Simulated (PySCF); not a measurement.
NICS in isomers of C7H7NOS.

Definitions: NICS(0) = −σiso at the ring centroid; NICS(1) = −σiso and NICS(1)zz = −σzz at ±1 Å along the ring normal z. Level: GIAO PBE0/pcSseg-1 (PySCF, non-relativistic, gas phase) on the GFN2-xTB geometries, one conformer each. Atom numbers follow the mapped SMILES.

Question: Order these rings by mean NICS(1)zz, lowest (most negative) first (ppm).
A. ring C5–O6–C7–C8–C9 in `[NH2:1][CH2:2][c:3]1[cH:4][c:5]2[o:6][cH:7][cH:8][c:9]2[s:10]1`
B. ring C3–C4–C5–C9–S10 in `[OH:1][CH2:2][c:3]1[cH:4][c:5]2[nH:6][cH:7][cH:8][c:9]2[s:10]1`
C. ring C6–C7–C8–S9 in `[N:1]#[C:2][CH2:3][C:4]#[C:5][C@@H:6]1[CH2:7][CH2:8][S@@:9]1=[O:10]`
D. ring C3–C4–O5–C6–C8–C9 in `[CH2:1]=[CH:2][c:3]1[cH:4][o:5][c:6]([NH2:7])[cH:8][c:9]1=[S:10]`

Answer: A (-23.9), B (-21.3), D (-3.6), C (7.1).

| SMILES | ring | NICS(0) | NICS(1) | NICS(1)zz | HOMA | rms pucker (Å) | ring atoms with four or more neighbours |
| --- | --- | --- | --- | --- | --- | --- | --- |
| NCc1cc2occc2s1 | 5-membered ring with O; formal bonds all aromatic | -11.3 | -9.7 | -23.9 | 0.48 | 0.00 | 0 |
| OCc1cc2[nH]ccc2s1 | 5-membered ring with S; formal bonds all aromatic | -11.5 | -9.8 | -21.3 | 0.79 | 0.00 | 0 |
| C=Cc1coc(N)cc1=S | 6-membered ring with O; bonds drawn aromatic by RDKit's count | 0.7 | -3.2 | -3.6 | 0.27 | 0.00 | 0 |
| N#CCC#C[C@@H]1CC[S@@]1=O | 4-membered ring with S; formal bonds all single | 4.2 | 0.8 | 7.1 | – | 0.12 | 3 |

NICS(0) gives another order. The isotropic NICS(1) gives another order. HOMA uses Krygowski's 1993 parameters; it is left out where a ring has a four-coordinate atom, a triple bond, no multiple bond or a kind of bond without parameters. NICS(1) and NICS(1)zz are means over the two faces.

Cost: 4 timed runs behind this (PBE0/pcSseg-1 NMR shielding; inputs of 17 atoms) took 36 s to 2 min of wall time each, on one thread of Intel Xeon at 2.7 GHz (where recorded). Some hosts were shared with other jobs.
